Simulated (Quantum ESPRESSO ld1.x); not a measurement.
Values are calculated unless marked as measured or tabulated.
Question: The mean radii <r> (bohr) of the occupied orbitals of an atom or ion are listed with their occupations. Level of theory: scalar-relativistic Kohn-Sham, LDA (Slater exchange, Perdew-Wang correlation), spin-polarised, spherical densities, point nucleus (ld1.x of Quantum ESPRESSO 7.5).

orbital  occ.      <r>
1s up       1  0.01504
1s down     1  0.01504
2s up       1  0.06317
2s down     1  0.06317
2p up       3  0.05792
2p down     3  0.05792
3s up       1   0.1608
3s down     1   0.1608
3p up       3   0.1628
3p down     3   0.1628
3d up       5   0.1469
3d down     5   0.1469
4s up       1   0.3201
4s down     1   0.3201
4p up       3   0.3316
4p down     1   0.3317

Name the element and its charge. Open shells, if any, are filled with parallel spins first.

Answer: Z = 86, radon, charge +52: Rn52+ in [Ar] 3d10 4s2 4p4. The 1s radius gives Z: for a bare nucleus <r> = (2 gamma + 1)/(2Z) with gamma = sqrt(1 - (Z/c)^2), 0.01487 bohr for Z = 86, and screening makes it slightly larger (0.01504 here). The occupations add up to 34, and the charge is Z minus that.

Run time: the run behind this took 0.77 s of wall time on one thread (processor not recorded).
